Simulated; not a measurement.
Computed with an electronic-structure code on PBE0-D4/def2-TZVP structures; ΔE is electronic, products minus reactants. CCSD(T)/CBS adds triple-zeta CCSD(T) − MP2 to the extrapolated MP2 energy (def2 sets, frozen cores). Functionals use def2-TZVPP. B3LYP here is the variant with VWN-RPA as its local correlation; programs differ in this. def2 core potentials past Kr. For Sn outer-core shells are correlated without core-valence functions, which leaves a few kJ/mol of doubt a bond. Each species was taken in one conformer, which may not be the lowest.

Reaction (redistribution): `C[Si@@H](O)O[Si@H](O)Cl` + `Cl[SiH2][SnH3]` → `C[SiH](O)[SnH3]` + `O[SiH](Cl)O[SiH2]Cl`

| level | ΔE (kJ/mol) | difference from CCSD(T)/CBS |
| --- | --- | --- |
| r2SCAN-D4 | 26.3 | 2.3 |
| ωB97M-V | 26.8 | 2.8 |
| PBE | 24.2 | 0.2 |
| r2SCAN | 26.2 | 2.2 |
| PBE0 | 25.9 | 1.9 |
| B3LYP | 23.4 | -0.6 |
| MP2/def2-TZVPP | 23.3 | -0.7 |
| CCSD(T)/def2-TZVPP | 25.6 | 1.6 |
| MP2/CBS(def2) | 21.7 | -2.3 |
| CCSD/CBS(def2) | 24.0 | 0.0 |
| CCSD(T)/CBS | 24.0 | 0 |

Largest T1 diagnostic among the species: 0.013.

CCSD(T)/CBS has its own doubt, a few kJ/mol and more with outer-core shells, so smaller differences from it don't rank the levels.

Wall times of runs on species here (8 to 14 atoms): PBE0-D4/def2-TZVPP single point (4 runs), 1.6 to 9.5 s each on 2 to 4 threads, plus one NVIDIA H100 GPU for 2 of the runs; PBE0-D4/def2-TZVP vibrational analysis, 2.3 min on 2 threads. They ran on AMD EPYC 7R13 or Arm Neoverse V1. The hosts and some GPUs were shared with other jobs. The program was a development build.
